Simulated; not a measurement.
Initial-state core-level shifts of the mendelevium ion Md+ when its valence configuration changes from [Rn] 5f13 7s1. Calculated with a radial shooting solver on a logarithmic mesh with Libxc functionals: Dirac Kohn-Sham, PBEsol, spin-unpolarised, spherical densities, finite nucleus; open shells fill j = l - 1/2 first; Fermi nuclear charge, rms radius 5.89 fm (estimated from 0.836 A^(1/3) + 0.57 fm). Shifts are changes of the shell-averaged eigenvalues in eV (positive: less bound); the change of the density at the nucleus, which sets a Mossbauer isomer shift, is in e/bohr^3, on a base of 1.326e+07.

| valence | 1s | 2p | 4d | 5d | density at nucleus |
|---|---|---|---|---|---|
| 5f12 6d1 7s1 | -5.148 | -5.385 | -5.718 | -5.376 | +232 |
| 5f13 6d0.5 7s0.5 | +0.525 | +0.553 | +0.544 | +0.569 | -184 |
| 5f12 7s2 | -6.577 | -6.886 | -7.191 | -6.892 | +680 |
| 5f12 7s1 7p1 | -7.742 | -8.044 | -8.348 | -8.052 | +321 |
| 5f12.5 7s1.5 | -3.190 | -3.336 | -3.485 | -3.356 | +318 |
| 5f13 7p1 | -1.223 | -1.210 | -1.204 | -1.216 | -324 |
| 5f12.5 7s0.5 7p1 | -4.384 | -4.520 | -4.665 | -4.544 | -23 |
| 5f11 6d1 7s1 7p1 | -13.206 | -13.792 | -14.472 | -13.673 | +592 |
| 5f12.5 6d0.5 7s1 | -2.550 | -2.664 | -2.824 | -2.671 | +112 |

Run times: 10 timed runs behind this took 0.3 to 0.48 s of wall time each (median 0.34 s), on one thread of Intel Xeon Platinum 8259CL. The hosts were shared with other jobs, which can slow a run.
